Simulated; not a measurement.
Calculated with an electronic-structure code (gas phase, PBE0-D4/def2-TZVP geometries, no zero-point term in ΔE). CCSD(T)/CBS is the MP2 limit (def2-TZVPP, def2-QZVPP) plus CCSD(T) − MP2 in def2-TZVPP, frozen cores. DFT in def2-TZVPP. Each species was taken in one conformer, which may not be the lowest.

Consider the isomerisation: `OCO[SiH2]F` → `OC[SiH](O)F`.

`OCO[SiH2]F`:

```xyz
10

O    -0.157   -1.441    0.957
C     0.598   -0.280    1.067
O     0.723    0.406   -0.154
Si   -0.503    0.764   -1.173
F    -1.642    1.569   -0.398
H     0.339   -2.089    0.448
H     0.081    0.348    1.797
H     1.618   -0.484    1.408
H     0.085    1.645   -2.201
H    -1.141   -0.438   -1.750
```

`OC[SiH](O)F`:

Z-matrix (Å, degrees):
```
C
Si 1 1.875
O 1 1.432 2 108.0
H 1 1.097 2 113.5 3 -124.4
H 1 1.093 2 110.5 3 115.9
F 2 1.604 1 104.9 3 64.4
O 2 1.630 1 109.6 3 -53.8
H 2 1.477 1 116.8 3 -176.5
H 3 0.961 1 108.0 2 -70.1
H 7 0.961 2 115.7 1 34.5
```

(1) Is it downhill or uphill in electronic energy at CCSD(T)/CBS, and by how much? (Estimate.)

(2) What do these levels give: r2SCAN-D4, PBE0, HF/def2-QZVPP, SCS-MP2/def2-QZVPP, HF/CBS(def2), CCSD/CBS(def2)? (An estimate is asked.)

Largest T1 diagnostic among the species: 0.012.

Results:

(1) The program gave: Downhill: ΔE = -42.8 kJ/mol.

(2) The program gave: r2SCAN-D4 -41.9, PBE0 -41.4, HF/def2-QZVPP -22.4, SCS-MP2/def2-QZVPP -38.9, HF/CBS(def2) -22.4, CCSD/CBS(def2) -41.9 kJ/mol.

In def2-TZVPP, CCSD(T) changes the Hartree–Fock value by −15.5 kJ/mol (the triples alone add −0.9 kJ/mol) and MP2 changes it by −18.9 kJ/mol.

Wall-clock times of runs on species here (10 atoms): PBE0-D4/def2-TZVPP single point (2 runs), 2.2 to 2.7 s each; r2SCAN-D4/def2-TZVPP single point (2 runs), 3.8 to 4.7 s each; MP2/def2-QZVPP single point (2 runs), 16 to 20 s each; PBE0-D4/def2-TZVP relaxation (2 runs), 30 to 44 s each; PBE0-D4/def2-TZVP vibrational analysis, 91 s; CCSD(T)/def2-TZVPP single point (2 runs), 2 to 2.6 min each. They ran on 4 threads of Arm Neoverse V1 (where recorded). Some hosts were shared, and the program was a development build.
